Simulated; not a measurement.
Values are calculated unless marked as measured or tabulated.
Q: The table gives one normalised radial function P(r) = r R(r) (large component) of Es20+ in [Xe] 4f14 5d10 6s1 (r in bohr). Level of theory: Dirac Kohn-Sham, relativistic LDA (MacDonald-Vosko exchange, VWN5 correlation), spin-unpolarised, spherical densities, finite nucleus; Fermi nuclear charge, rms radius 5.85 fm (estimated from 0.836 A^(1/3) + 0.57 fm) (a radial shooting solver on a logarithmic mesh with Libxc functionals).

| r | P |
|---|---|
| 0.00117 | 0.0481 |
| 0.001773 | 0.0695 |
| 0.002688 | 0.1019 |
| 0.004074 | 0.1513 |
| 0.006176 | 0.2243 |
| 0.009362 | 0.3237 |
| 0.01419 | 0.4328 |
| 0.02151 | 0.4865 |
| 0.03261 | 0.3519 |
| 0.04943 | -0.0847 |
| 0.07494 | -0.6032 |
| 0.1136 | -0.4556 |
| 0.1722 | 0.5813 |
| 0.261 | 0.7872 |
| 0.3957 | -0.7935 |
| 0.5998 | -1.5649 |
| 0.9093 | -0.6561 |
| 1.378 | -0.0686 |
| 2.089 | -0.0011 |
| 3.167 | 0.0000 |

Which n and l does it have? It may be an empty orbital.

A: n = 5, l = 1: the number of nodes gives n - l - 1 = 3, the rise at small r points to l (for j = l - 1/2 the large component starts outside the nucleus as r^gamma with gamma = sqrt(l^2 - (Z/c)^2) = 0.69 and the r^(l+1) term takes over further out; the orbital of l - 1 with the same j starts with the same power, but with a larger coefficient, and does not steepen), and the extent must fit the shell. The curve is that of 5p1/2; the two j differ most near the nucleus, where j = l - 1/2 has the larger amplitude, and in heavy atoms j = l - 1/2 is also the more compact. 5p1/2: eigenvalue -763.05 eV, 3 radial nodes at r = 0.0464, 0.139, 0.330 bohr, <r> = 0.583 bohr, 90 % of the charge inside 0.825 bohr.

Run time: the calculation behind this took 0.17 s (wall time) on one thread (processor not recorded).
